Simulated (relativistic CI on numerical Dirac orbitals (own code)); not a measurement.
## Calculated levels, Pu XLVII

These numbers are calculated, not measured: Dirac-Coulomb-Breit CI, orbitals from a KLI potential per configuration, a model potential for QED, unscaled Slater integrals (own radial code, finite nucleus).

Configurations in the expansion (outside the closed core [Ar] 3d10): 4s2.4p6.4d10.4f2, 4s2.4p6.4d9.4f3, 4s2.4p6.4d10.4f.5s, 4s2.4p5.4d10.4f3, 4s2.4p6.4d10.4f.5p, 4s2.4p6.4d10.5s2, 4s.4p6.4d10.4f3, 4s2.4p6.4d10.4f.5d, 4s2.4p6.4d10.5s.5p, 4s2.4p6.4d9.4f2.5s, 4s2.4p6.4d10.5p2, 4s2.4p6.4d10.5s.5d, 4s2.4p6.4d9.4f.5s2, 4s2.4p6.4d10.4f.5f, 4s2.4p6.4d9.4f2.5p, 4p6.4d10.4f4. Levels of other configurations are missing.

The lowest level is 4s2.4p6.4d10.4f2 3H_4, with 81 % of that term; Hund's rules for 4s2.4p6.4d10.4f2 give 3H with J = 4, in agreement.

| No. | Configuration | Term | J | E (cm⁻¹) | % | Next component (%) | jj configuration (%) |
| --- | --- | --- | --- | --- | --- | --- | --- |
| 1 | 4s2.4p6.4d10.4f2 | 3H | 4 | 0 | 81 | 18 1G | 4f5/2^2 (99) |
| 2 | 4s2.4p6.4d10.4f2 | 3F | 2 | 37875 | 71 | 25 1D | 4f5/2^2 (97) |
| 3 | 4s2.4p6.4d10.4f2 | 3H | 5 | 131009 | 100 |  | 4f5/2 4f7/2 (100) |
| 4 | 4s2.4p6.4d10.4f2 | 3P | 0 | 140305 | 77 | 23 1S | 4f5/2^2 (95) |
| 5 | 4s2.4p6.4d10.4f2 | 1G | 4 | 150985 | 44 | 39 3F | 4f5/2 4f7/2 (100) |
| 6 | 4s2.4p6.4d10.4f2 | 3F | 3 | 153547 | 100 |  | 4f5/2 4f7/2 (100) |
| 7 | 4s2.4p6.4d10.4f2 | 1I | 6 | 196469 | 53 | 47 3H | 4f5/2 4f7/2 (87) |
| 8 | 4s2.4p6.4d10.4f2 | 3P | 2 | 205440 | 48 | 29 1D | 4f5/2 4f7/2 (95) |
| 9 | 4s2.4p6.4d10.4f2 | 3P | 1 | 233724 | 100 |  | 4f5/2 4f7/2 (100) |
| 10 | 4s2.4p6.4d10.4f2 | 3F | 4 | 291596 | 59 | 38 1G | 4f7/2^2 (100) |
| 11 | 4s2.4p6.4d10.4f2 | 3H | 6 | 293336 | 53 | 47 1I | 4f7/2^2 (87) |
| 12 | 4s2.4p6.4d10.4f2 | 3P | 2 | 350733 | 48 | 45 1D | 4f7/2^2 (98) |
| 13 | 4s2.4p6.4d10.4f2 | 1S | 0 | 462632 | 77 | 23 3P | 4f7/2^2 (95) |
| 14 | 4d9.4f3(4I°) | 5H° | 4 | 2411060 | 28 | 20 3G° | 4d5/2^5 4f5/2^3 (95) |
| 15 | 4d9.4f3(4I°) | 5H° | 3 | 2414627 | 41 | 25 5G° | 4d5/2^5 4f5/2^3 (88) |
| 16 | 4d9.4f3(4I°) | 5G° | 2 | 2423361 | 75 | 22 3F° | 4d5/2^5 4f5/2^3 (88) |
| 17 | 4d9.4f3(4I°) | 5I° | 5 | 2434587 | 23 | 21 3H° | 4d5/2^5 4f5/2^3 (93) |
| 18 | 4d9.4f3(4I°) | 3L° | 7 | 2455842 | 36 | 22 5L° | 4d5/2^5 4f5/2^3 (95) |
| 19 | 4d9.4f3(4I°) | 5K° | 6 | 2455945 | 23 | 22 3K° | 4d5/2^5 4f5/2^3 (95) |
| 20 | 4d9.4f3(2D°) | 3D° | 2 | 2455978 | 27 | 18 5F° | 4d5/2^5 4f5/2^3 (93) |
| 21 | 4d9.4f3(4F°) | 5D° | 1 | 2469646 | 28 | 23 3P° | 4d5/2^5 4f5/2^3 (90) |
| 22 | 4d9.4f3(2D°) | 3G° | 4 | 2489034 | 24 | 19 3F° | 4d5/2^5 4f5/2^3 (91) |
| 23 | 4d9.4f3(2D°) | 3F° | 3 | 2503059 | 24 | 21 3D° | 4d5/2^5 4f5/2^3 (88) |
| 24 | 4d9.4f3(4G°) | 5D° | 0 | 2512392 | 65 | 32 3P° | 4d5/2^5 4f5/2^3 (78) |
| 25 | 4d9.4f3(4I°) | 5H° | 5 | 2528030 | 41 | 20 5G° | 4d5/2^5 4f5/2^2 4f7/2 (92) |
| 26 | 4d9.4f3(4I°) | 5G° | 4 | 2545054 | 22 | 15 3F° | 4d5/2^5 4f5/2^2 4f7/2 (88) |
| 27 | 4d9.4f3(4I°) | 5G° | 3 | 2549252 | 43 | 16 3G° | 4d5/2^5 4f5/2^2 4f7/2 (59) |
| 28 | 4d9.4f3(4I°) | 5I° | 6 | 2549606 | 36 | 31 5H° | 4d5/2^5 4f5/2^2 4f7/2 (89) |
| 29 | 4d9.4f3(4F°) | 5D° | 3 | 2551453 | 34 | 20 5F° | 4d5/2^5 4f5/2^2 4f7/2 (91) |
| 30 | 4d9.4f3(2K°) | 3H° | 4 | 2551892 | 39 | 22 5G° | 4d5/2^5 4f5/2^2 4f7/2 (94) |
| 31 | 4d9.4f3(4I°) | 5L° | 8 | 2555680 | 50 | 27 3L° | 4d5/2^5 4f5/2^2 4f7/2 (97) |
| 32 | 4d9.4f3(4G°) | 5G° | 3 | 2556277 | 29 | 19 3G° | 4d5/2^5 4f5/2^2 4f7/2 (53) |
| 33 | 4d9.4f3(2F°) | 3H° | 5 | 2561596 | 23 | 16 5H° | 4d5/2^5 4f5/2^3 (75) |
| 34 | 4d9.4f3(4I°) | 5K° | 7 | 2564265 | 42 | 19 5I° | 4d5/2^5 4f5/2^2 4f7/2 (95) |
| 35 | 4d9.4f3(4G°) | 5D° | 1 | 2567176 | 24 | 24 5P° | 4d5/2^5 4f5/2^3 (82) |
| 36 | 4d9.4f3(4F°) | 5D° | 2 | 2571507 | 28 | 17 5P° | 4d5/2^5 4f5/2^2 4f7/2 (54) |
| 37 | 4d9.4f3(4I°) | 3I° | 5 | 2575164 | 32 | 22 3G° | 4d5/2^5 4f5/2^2 4f7/2 (94) |
| 38 | 4d9.4f3(4G°) | 5F° | 2 | 2580876 | 20 | 17 5D° | 4d5/2^5 4f5/2^2 4f7/2 (62) |
| 39 | 4d9.4f3(2G°) | 3F° | 3 | 2584657 | 33 | 19 3D° | 4d5/2^5 4f5/2^2 4f7/2 (83) |
| 40 | 4d9.4f3(4G°) | 5G° | 4 | 2585219 | 20 | 17 1G° | 4d5/2^5 4f5/2^2 4f7/2 (80) |
| 41 | 4d9.4f3(4F°) | 5G° | 5 | 2586652 | 29 | 25 3H° | 4d5/2^5 4f5/2^2 4f7/2 (89) |
| 42 | 4d9.4f3(4I°) | 5L° | 9 | 2589667 | 31 | 29 3M° | 4d5/2^5 4f5/2^2 4f7/2 (90) |
| 43 | 4d9.4f3(2G°) | 3H° | 6 | 2590378 | 33 | 22 5G° | 4d5/2^5 4f5/2^2 4f7/2 (90) |
| 44 | 4d9.4f3(4G°) | 3H° | 4 | 2591311 | 23 | 16 3G° | 4d5/2^5 4f5/2^3 (67) |
| 45 | 4d9.4f3(4F°) | 3F° | 2 | 2594130 | 25 | 17 5D° | 4d5/2^5 4f5/2^2 4f7/2 (85) |

Energies count from the lowest computed level; ° marks odd parity. Percentages are summed over parent terms; the parents shown are those of the largest component, closed shells are left out there. Filled j subshells are mostly left out of the jj labels.

The mean weight of the leading LS term, summed over parents, in these 45 levels is 44 %, and that of the leading jj configuration (from the same eigenvectors) 88 %, so the LS labels are nominal.

At this charge energies of transitions that change n are usually good to better than 1 %, and those within a shell (Δn = 0) to a few per cent.

LS names give the leading component of a level, which can be under half, so a name can repeat, a term be missing and a line seem to break the LS rules.

The run behind this took 2.4 s of wall time on one thread (processor not recorded).
